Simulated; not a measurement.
An input meant for BeCl3⁻ (charge -1, singlet).

```yaml
crystal:
  periodic: [false, false, false]
  atoms:
    - {symbol: Be, position_ang: [0.000050, -0.000627, 0.000408]}
    - {symbol: Cl, position_ang: [1.818843, -0.082660, -0.641162]}
    - {symbol: Cl, position_ang: [-0.406523, 0.951115, 1.629782]}
    - {symbol: Cl, position_ang: [-1.412370, -0.867828, -0.989028]}
basis:
  gaussian: {orbitals: cc-pVTZ-DK, fitting: {mean_field: cc-pVTZ-jkfit}}
total_charge: -1
hamiltonian: {xc: {name: wB97}}
```

```sh
$ dft run in.yaml --threads 4 --pin off --events-out ev --progress --plain --max-ram 3916MiB
```

Q: Predict how the program answers.

A: The input was rejected before any iteration.
```
Functional definition: wB97
Error: [file] the basis set cc-pVTZ-JKFIT has no functions for Be
```

Run time: the run behind this (4 atoms in its input) lasted 0.1 s of wall time on 4 threads of Arm Neoverse V1. The host was shared with other jobs. The program was a development build.
